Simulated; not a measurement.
A made-up structure of C$_{3}$H$_{2}$B, doublet:

```
6
angstrom
B 0.1294 1.1019 -0.1607
C -0.1688 -1.4380 0.2097
C -0.0213 -0.1820 0.0265
C -0.3259 -2.7744 0.4047
H 0.5953 1.5033 -1.1325
H -0.2009 1.8556 0.6426
```

It is relaxed with PBE-D4/def2-SVP and then PBE0-D4/def2-TZVP. Atoms count as bonded within 1.22 times the sum of their covalent radii (H–H: 0.88 Å). The end point is not checked to be a true minimum.

Does its bonding change? (A judgement: the text doesn't fix the answer.)

By the calculation: No: no bond forms or breaks.

Where it ends: The first stage lowers the energy by 0.72 eV in 5 steps. It ends as C₃H₂B ([BH2][C][C][C]):
```xyz
6
angstrom
B 0.1370 1.1663 -0.1701
C -0.1774 -1.5109 0.2204
C -0.0312 -0.2658 0.0388
C -0.3282 -2.7940 0.4075
H 0.6242 1.5494 -1.1903
H -0.2166 1.9215 0.6840
```

Labels in which every atom is bracketed show which atoms are joined, not bond orders.

For scale, one of the runs: PBE0-D4/def2-TZVP relaxation, 136 basis functions, launched by `dft run in.yaml --threads 2 --pin off --events-out ev --progress --plain --max-ram 4352MiB`. The run took about 20 s on 2 CPU threads of an Arm Neoverse V2 (shared host).
